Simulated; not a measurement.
**Run times for C3H2F4 (SMILES F/C=C/C(F)(F)F)**

The species is C3H2F4 (9 atoms), meant as a singlet with charge 0. SMILES: `F/C=C/C(F)(F)F`. The shape is that of a PBE0-D4/def2-TZVP optimisation.

```xyz
9

F     0.5903   -2.0588    1.4191
C     0.5525   -1.1568    0.4487
C    -0.2454   -0.1088    0.5116
C    -0.2890    0.9029   -0.5748
F    -1.5193    1.0003   -1.0993
F     0.0308    2.1220   -0.1170
F     0.5510    0.6209   -1.5783
H     1.2303   -1.3801   -0.3663
H    -0.9013    0.0584    1.3562
```

Program: an electronic-structure code. Hardware: 1 thread of Arm Neoverse V1, shared host, so times are rough. The program fits the integrals of SCF and DFT runs by default. Its times include its search for lower SCF states.

Q: Estimate their order by wall time, quickest first.
A. gradient at HF/STO-3G
B. gradient at HF/def2-TZVP
C. gradient at PBE0/6-311G**
D. gradient at HF/def2-SVP

A: A (1.3 s), D (8.4 s), C (23 s), B (59 s).
